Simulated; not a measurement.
Values are calculated unless marked as measured or tabulated.
Species: Db II. Configuration: [Rn] 5f14 6d2 7s2. Code: a radial shooting solver on a logarithmic mesh with Libxc functionals. Model: scalar-relativistic Kohn-Sham, r2SCAN, spin-unpolarised, spherical densities, finite nucleus; meta-GGA in the generalised Kohn-Sham scheme; Fermi nuclear charge, rms radius 5.96 fm (estimated from 0.836 A^(1/3) + 0.57 fm).

Normalised radial functions P(r) = r R(r), r in bohr:

r,5f,7s,6d
0.0004769,0.0000,0.0253,0.0000
0.0006515,0.0000,0.0303,0.0000
0.00089,0.0000,0.0360,0.0000
0.001226,0.0000,0.0422,0.0000
0.001674,0.0000,0.0482,0.0001
0.002288,0.0000,0.0536,0.0001
0.003125,0.0000,0.0570,0.0003
0.004269,0.0000,0.0566,0.0007
0.005833,0.0001,0.0501,0.0015
0.008032,0.0002,0.0341,0.0033
0.01097,0.0005,0.0077,0.0070
0.01499,0.0015,-0.0278,0.0146
0.02048,0.0042,-0.0639,0.0291
0.02798,0.0118,-0.0827,0.0542
0.03822,0.0312,-0.0613,0.0917
0.05264,0.0780,0.0116,0.1357
0.07191,0.1714,0.0951,0.1575
0.09825,0.3281,0.1042,0.1143
0.1342,0.5208,-0.0137,-0.0192
0.1834,0.6341,-0.1486,-0.1774
0.2505,0.4829,-0.0871,-0.1951
0.345,-0.0434,0.1525,0.0289
0.4713,-0.7153,0.1900,0.2906
0.6439,-1.1289,-0.1093,0.2628
0.8796,-1.0754,-0.3377,-0.1024
1.202,-0.7357,-0.1337,-0.5177
1.655,-0.3730,0.3433,-0.7191
2.261,-0.1443,0.6573,-0.6600
3.089,-0.0406,0.6275,-0.4574
4.22,-0.0077,0.3656,-0.2330
5.765,-0.0008,0.1234,-0.0789
7.875,0.0000,0.0216,-0.0158

5f: eigenvalue -32.934 eV, 1 radial node at r = 0.338 bohr, <r> = 0.896 bohr, 90 % of the charge inside 1.39 bohr. 7s: eigenvalue -13.528 eV, 6 radial nodes at r = 0.0118, 0.0505, 0.131, 0.283, 0.586, 1.32 bohr, <r> = 2.91 bohr, 90 % of the charge inside 4.20 bohr. 6d: eigenvalue -10.609 eV, 3 radial nodes at r = 0.129, 0.335, 0.818 bohr, <r> = 2.28 bohr, 90 % of the charge inside 3.52 bohr.

Timing: the calculation behind this took 0.12 s on one thread (processor not recorded).
